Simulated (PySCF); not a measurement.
Level of theory: M06-2X/def2-TZVP // B3LYP-D3(BJ)/def2-TZVP in PySCF. Gas-phase values, no solvent. One relaxed conformer stands for a flexible species; it need not be the lowest. Delta-SCF ions had no search for a lower state. Excitations are Tamm–Dancoff values on a coarser integration grid. The basis has no diffuse functions, so Rydberg states are missing or too high.

Reference species (SMILES): `O(C)C1CC1` (C–O–C–C torsion 83°) (neutral, multiplicity 1).

| Property | Result |
|---|---|
| vertical ionisation energy (Delta-SCF) | 9.62 eV |
| T1 excitation (TDA) | 7.65 eV |

Changed species: `CSC1CC1` (C–S–C–C torsion 76°) (X = methylthio; the reference has X = methoxy).

Task: Give the shifts of the vertical ionisation energy (Delta-SCF) and T1 excitation (TDA).

Result: the vertical ionisation energy (Delta-SCF) decreases by 1.03 eV, to 8.59 eV; the T1 excitation (TDA) falls by 2.59 eV, to 5.06 eV.
